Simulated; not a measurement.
Consider the ligand exchange at the Al–C bond: `B[CH2][AlH][CH3]` + `B[SeH]` → `B[Se][AlH][CH3]` + `BC`.

Gas-phase electronic energies from the program, PBE0-D4/def2-TZVP geometries. CBS: MP2 limit from def2 TZ/QZ plus the TZ coupled-cluster correction, frozen cores. This one scheme is used for every species. For Se outer-core shells are correlated without core-valence functions, which leaves a few kJ/mol of doubt a bond. Scalar relativity is left out up to krypton. One conformer a species, not always the lowest. Close contacts that the SMILES don't draw, and that count in the energies: H···Al 1.94 Å in `B[Se][AlH][CH3]`.

```
           species  CCSD(T)/CBS(def2) energy (Eh)
`B[CH2][AlH][CH3]`                     -347.72427
          `B[SeH]`                    -2427.30556
 `B[Se][AlH][CH3]`                    -2709.23219
              `BC`                      -65.83255
```

Work out ΔE.

ΔE = (-2709.23219) + (-65.83255) − (-347.72427) − (-2427.30556) = -0.03491 Eh = -21.9 kcal/mol.

Largest T1 diagnostic among the species: 0.014.

In def2-TZVPP, CCSD(T) changes the Hartree–Fock value by −1.8 kcal/mol (the triples alone add −0.5 kcal/mol) and MP2 changes it by −3.2 kcal/mol. From PBE to PBE0 (25 % exact exchange), in def2-TZVPP and without D4, ΔE moves by −0.9 kcal/mol.

Wall times of runs on species here (5 to 12 atoms): PBE0-D4/def2-TZVPP single point (4 runs), 1.2 to 2.5 s each; CCSD(T)/def2-TZVPP single point (4 runs), 7 s to 2.2 min each. They ran on 2 to 4 threads of AMD EPYC 9R45 or Arm Neoverse V2 (where recorded). Some hosts were shared with other jobs. The program was a development build.
